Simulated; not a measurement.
Calculated with an electronic-structure code (gas phase, PBE0-D4/def2-TZVP geometries, no zero-point term in ΔE). CBS: MP2 limit from def2 TZ/QZ plus the TZ coupled-cluster correction, frozen cores. Functionals use def2-TZVPP. For Ga, Se outer-core shells are correlated without core-valence functions, which leaves a few kJ/mol of doubt a bond. Scalar relativity is left out up to krypton. One conformer a species, not always the lowest.

Reaction (redistribution): `F[BH][GaH][F]` + `O=C(S)[SeH]` → `O=C(S)BF` + `[F][GaH][SeH]`

`F[BH][GaH][F]`:

```xyz
6

F     0.136   -0.433    2.075
B    -0.487   -0.483    0.912
Ga    0.476    0.262   -0.822
F    -0.033    1.909   -1.221
H    -1.592   -0.958    0.922
H     1.499   -0.296   -1.866
```

`O=C(S)[SeH]`:

```xyz
6

O     1.311    0.402    1.508
C     0.530    0.149    0.646
S    -0.836   -0.937    0.965
Se    0.777    0.944   -1.107
H    -1.385   -0.904   -0.257
H    -0.396    0.346   -1.754
```

`O=C(S)BF`:

Cartesian coordinates in Å:
```
O -1.736 0.505 0.793
C -0.592 0.318 0.478
S 0.757 0.995 1.446
B -0.140 -0.551 -0.785
F -0.723 -1.707 -0.971
H 1.726 0.628 0.590
H 0.706 -0.189 -1.551
```

`[F][GaH][SeH]`:

Cartesian coordinates in Å:
```
F -0.432 1.527 -1.556
Ga 0.262 0.459 -0.350
Se -1.305 -0.986 0.530
H 1.772 0.602 -0.029
H -0.297 -1.601 1.406
```

CCSD(T)/CBS gives -35.5 kcal/mol.

**Question.** Another level gave -35.5 kcal/mol. Which?
A. r2SCANh/def2-TZVPP
B. BHLYP/def2-TZVPP
C. BLYP/def2-TZVPP
D. HF/def2-TZVPP

**Answer.** A. r2SCANh -35.5, BHLYP -36.8, BLYP -32.3, HF/def2-TZVPP -39.8 kcal/mol.

Largest T1 diagnostic among the species: 0.017.

In def2-TZVPP, CCSD(T) changes the Hartree–Fock value by +4.2 kcal/mol (the triples alone add +0.6 kcal/mol) and MP2 changes it by +4.1 kcal/mol. From r2SCAN to r2SCAN0 (25 % exact exchange), in def2-TZVPP and without D4, ΔE moves by −1.5 kcal/mol. At CCSD(T), def2-SVP lies −3.3 kcal/mol from the extrapolated value and def2-TZVPP −0.1 kcal/mol.

CCSD(T)/CBS has its own doubt, a few kJ/mol and more with outer-core shells, so smaller differences from it don't rank the levels.

Wall times of runs on species here (5 to 7 atoms): PBE0-D4/def2-TZVPP single point (4 runs), 2.1 to 3.9 s each on 2 threads; CCSD(T)/def2-SVP single point (4 runs), 3.6 to 4.8 s each on 2 threads; PBE0-D4/def2-TZVP relaxation (4 runs), 19 s to 1.7 min each on 2 threads; CCSD(T)/def2-TZVPP single point (4 runs), 9 to 88 s each on 2 threads, plus one NVIDIA H100 GPU for one of the runs; PBE0-D4/def2-TZVP vibrational analysis (4 runs), 61 s to 1.9 min each on 2 threads. They ran on Arm Neoverse V1 or Intel Xeon Platinum 8259CL (where recorded). Some hosts and some GPUs were shared with other jobs. The program was a development build.
